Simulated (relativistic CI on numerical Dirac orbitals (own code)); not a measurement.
Inner-shell lines of Nd⁴³⁺

These numbers are calculated, not measured: Dirac-Coulomb-Breit CI, KLI orbitals optimised for each configuration, a model potential for QED, valence Slater integrals scaled by 0.85 (own radial code, finite nucleus).

Configuration list (outside the closed core 2s2 2p6): 1s2 3s2 3p5, 1s 3s2 3p6, 1s 3s2 3p5 4p, 1s 3s 3p6 4p, 1s2 3s 3p6. Levels of other configurations are missing.

The table holds the strongest lines. The upper levels have an inner-shell vacancy. Auger decay, open to those above the ionisation limit, is not computed, and radiative decays to configurations outside the model are missing too. Absolute energies can be off by a few tenths of a per cent, and at this charge the scaling can make term splittings too narrow, so close lines can change order. LS names give the leading component, which can be well under half, for lower levels too. Brackets number the levels in order of energy.

```csv
λ (Å),Upper,Lower,A (s⁻¹),gA (s⁻¹)
0.290852,1s 3s2 3p6 2S_1/2 [4],1s2 3s2 3p5 2P°_1/2 [2],1.54e+15,3.09e+15
0.289977,1s 3s2 3p6 2S_1/2 [4],1s2 3s2 3p5 2P°_3/2 [1],3.05e+15,6.09e+15
0.279571,1s 3s 3p6 4p 4P°_3/2 [23],1s2 3s 3p6 2S_1/2 [3],3.34e+14,1.34e+15
0.279539,1s 3s2 3p5 4p 4P_3/2 [5],1s2 3s2 3p5 2P°_3/2 [1],1.39e+14,5.55e+14
0.279535,1s 3s2 3p5 4p 2D_5/2 [6],1s2 3s2 3p5 2P°_3/2 [1],3.41e+14,2.05e+15
0.279496,1s 3s2 3p5 4p 2P_1/2 [7],1s2 3s2 3p5 2P°_3/2 [1],3.96e+14,7.92e+14
0.279487,1s 3s2 3p5 4p 2D_3/2 [8],1s2 3s2 3p5 2P°_3/2 [1],1.63e+14,6.53e+14
0.279474,1s 3s2 3p5 4p 2D_3/2 [16],1s2 3s2 3p5 2P°_1/2 [2],3.39e+14,1.36e+15
0.279394,1s 3s2 3p5 4p 2S_1/2 [18],1s2 3s2 3p5 2P°_1/2 [2],2.75e+14,5.50e+14
0.27924,1s 3s 3p6 4p 2P°_3/2 [27],1s2 3s 3p6 2S_1/2 [3],4.88e+14,1.95e+15
0.279229,1s 3s 3p6 4p 2P°_1/2 [28],1s2 3s 3p6 2S_1/2 [3],7.47e+14,1.49e+15
0.279215,1s 3s2 3p5 4p 2P_3/2 [10],1s2 3s2 3p5 2P°_3/2 [1],3.66e+14,1.47e+15
0.2792,1s 3s2 3p5 4p 4P_5/2 [11],1s2 3s2 3p5 2P°_3/2 [1],3.17e+14,1.90e+15
0.279191,1s 3s2 3p5 4p 2P_1/2 [12],1s2 3s2 3p5 2P°_3/2 [1],5.29e+14,1.06e+15
0.279171,1s 3s2 3p5 4p 2D_5/2 [13],1s2 3s2 3p5 2P°_3/2 [1],4.29e+14,2.57e+15
0.279155,1s 3s2 3p5 4p 2P_3/2 [14],1s2 3s2 3p5 2P°_3/2 [1],4.19e+14,1.68e+15
0.279149,1s 3s2 3p5 4p 4P_3/2 [20],1s2 3s2 3p5 2P°_1/2 [2],1.31e+14,5.24e+14
0.279139,1s 3s2 3p5 4p 2P_1/2 [21],1s2 3s2 3p5 2P°_1/2 [2],7.58e+14,1.52e+15
0.279131,1s 3s 3p6 4p 2P°_3/2 [29],1s2 3s 3p6 2S_1/2 [3],2.76e+14,1.10e+15
0.279123,1s 3s2 3p5 4p 2D_3/2 [22],1s2 3s2 3p5 2P°_1/2 [2],6.17e+14,2.47e+15
```

Time and hardware: the calculation behind this took 0.16 s (wall time) on one thread (processor not recorded).
